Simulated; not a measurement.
Results of a calculation; reference values are marked as such.
Ar3+, 15 electrons, occupied as [Ne] 3s2 3p3.

Code: a radial shooting solver on a logarithmic mesh with Libxc functionals. Model: Dirac Kohn-Sham, PBE, spin-unpolarised, spherical densities, finite nucleus; open shells are shared between the two j in proportion to 2j + 1; Fermi nuclear charge, rms radius 3.4274 fm.

Energy parts (hartree):
| part | energy |
|---|---|
| total | -526.02309 |
| kinetic | 529.30468 |
| electron-nucleus | -1230.54276 |
| Hartree | 204.63753 |
| exchange-correlation | -29.42255 |

Orbitals (lengths in bohr, moments of r in powers of bohr; r(max) is where P^2 peaks; r(90%) holds 90 % of the orbital's charge):
| orbital | occ. | eigenvalue (hartree) | r(90%) | r(max) |
|---|---|---|---|---|
| 1s1/2 | 2 | -116.4884 | 0.153 | 0.05606 |
| 2s1/2 | 2 | -12.68075 | 0.645 | 0.3383 |
| 2p1/2 | 2 | -10.27699 | 0.620 | 0.2792 |
| 2p3/2 | 4 | -10.19444 | 0.623 | 0.2811 |
| 3s1/2 | 2 | -2.41007 | 1.92 | 1.133 |
| 3p1/2 | 1 | -1.84119 | 2.11 | 1.195 |
| 3p3/2 | 2 | -1.83205 | 2.12 | 1.200 |

The highest occupied level is 3p3/2 at -49.853 eV. The density falls to 0.001 e/bohr^3 at r = 2.98 bohr. Summed over all electrons, <r^2> = 12.09 bohr^2, which gives a Langevin (diamagnetic) susceptibility term of -9.58 x 10^-6 cm^3/mol. For comparison, the ionisation energy in NIST's Atomic Spectra Database is 59.6 eV (semi-empirical). In exact Kohn-Sham theory the highest level is minus the ionisation energy, but local and semilocal functionals leave it too shallow, through self-interaction and a potential that decays too fast; potentials with the right tail come closer. The electron density at the nucleus is 4345 e/bohr^3.

Beside tabulated values, note that spin-unpolarised runs miss the spin-polarisation part of the exchange energy of open shells.

The run behind this took 0.08 s of wall time on one thread (processor not recorded).
